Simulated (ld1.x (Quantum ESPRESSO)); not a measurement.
cadmium (Cd): excitation energies, all-electron against TM

- Element: Cd (Z = 48)
- Generator: ld1.x (Quantum ESPRESSO) 7.5
- Type: norm-conserving Troullier–Martins (Kleinman–Bylander form)
- Functional: PBE
- Relativity: scalar-relativistic
- Frozen core: [Ar] 3d10
- Valence charge: 20
- Reference configuration: 4s2 4p6 4d9 5s0 5p0 (charge +3)
- Partial waves: 4s (bound): rc 1.15 bohr; 4p (bound): rc 1.30 bohr; 4d (bound): rc 1.20 bohr; 4f channel at 0.4 Ry: rc 1.30 bohr
- Local potential: all-electron potential smoothed inside 1.15 bohr (lloc = -2)
- Core correction: none

Energies are relative to the spin-unpolarised reference configuration 4s2 4p6 4d9 5s0 5p0; without spin polarisation the order of configurations can differ from experiment.

```csv
valence configuration,charge,ΔE all-electron (eV),error AE − PS (meV)
4s2 4p6 4d10 5s2 5p0,0,-64.407,-111
4s2 4p6 4d10 5s1 5p0,+1,-55.135,-67
4s2 4p6 4d10 5s0 5p0,+2,-38.009,+6.0
4s1 4p6 4d10 5s2 5p0,+1,49.109,-248
4s2 4p5 4d10 5s2 5p0,+1,9.793,-234
4s2 4p6 4d10 5s0 5p2,0,-54.737,-49
4s2 4p6 4d9 5s2 5p1,0,-51.761,-189
```

Levels in the configuration 4s2 4p6 4d10 5s2 5p0:

```
level  all-electron (eV)  pseudo (eV)
   4s           -105.917     -105.979
   4p            -66.967      -67.027
   4d            -11.733      -11.792
   5s             -5.659       -5.629
```

Time and hardware: the calculation behind this took 2.1 s of wall time on one thread (processor not recorded).
